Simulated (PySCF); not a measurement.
Intended: CH$_{3}$Li, singlet, geometry from GFN2-xTB (such geometries of metal compounds can be far from the true shape), CAMB3LYP/pcseg-1 (PySCF).

The PySCF input:
```python
from pyscf import gto, scf, dft

mol = gto.Mole()
mol.atom = '''
    Li   -1.06016004   -0.63223328   -0.93043488
    C     0.25388465    0.15140575    0.22281837
    H     0.80848215   -0.58431615    0.81388903
    H    -0.16854159    0.84826251    0.95369206
    H     1.01723164    0.72431898   -0.31318668
'''
mol.basis = 'pcseg-1'
mol.verbose = 4
mol.build()

mf = dft.RKS(mol)
mf.xc = 'camb3lyp'
mf.kernel
print('E =', mf.e_tot)
```

It wrote (shortened):

```
PySCF version 2.14.0

[INPUT] verbose = 4
[INPUT] num. atoms = 5
[INPUT] num. electrons = 12
[INPUT] charge = 0
[INPUT] spin (= nelec alpha-beta = 2S) = 0
[INPUT] symmetry False subgroup None
[INPUT] Mole.unit = angstrom
[INPUT] Symbol           X                Y                Z      unit          X                Y                Z       unit  Magmom
[INPUT]  1 Li    -1.060160040000  -0.632233280000  -0.930434880000 AA   -2.003412123808  -1.194747746035  -1.758267099943 Bohr   0.0
[INPUT]  2 C      0.253884650000   0.151405750000   0.222818370000 AA    0.479772455731   0.286115401184   0.421065694822 Bohr   0.0
[INPUT]  3 H      0.808482150000  -0.584316150000   0.813889030000 AA    1.527809840100  -1.104197493660   1.538027362488 Bohr   0.0
[INPUT]  4 H     -0.168541590000   0.848262510000   0.953692060000 AA   -0.318497445699   1.602983825636   1.802216800572 Bohr   0.0
[INPUT]  5 H      1.017231640000   0.724318980000  -0.313186680000 AA    1.922289204842   1.368764499024  -0.591837051062 Bohr   0.0

nuclear repulsion = 16.4485940472775
number of shells = 11
number of NR pGTOs = 63
number of NR cGTOs = 38
basis = pcseg-1
ecp = {}
E = 0
```

Why isn't this the intended calculation, and what should change?

mf.kernel was named but not called. No SCF is run; the script ends without an error and prints an energy of 0. Mend: mf.kernel().
```diff
 mf.xc = 'camb3lyp'
-mf.kernel
-print('E =', mf.e_tot)
+mf.kernel()
```
The mended run converges to -47.34349 Eh.
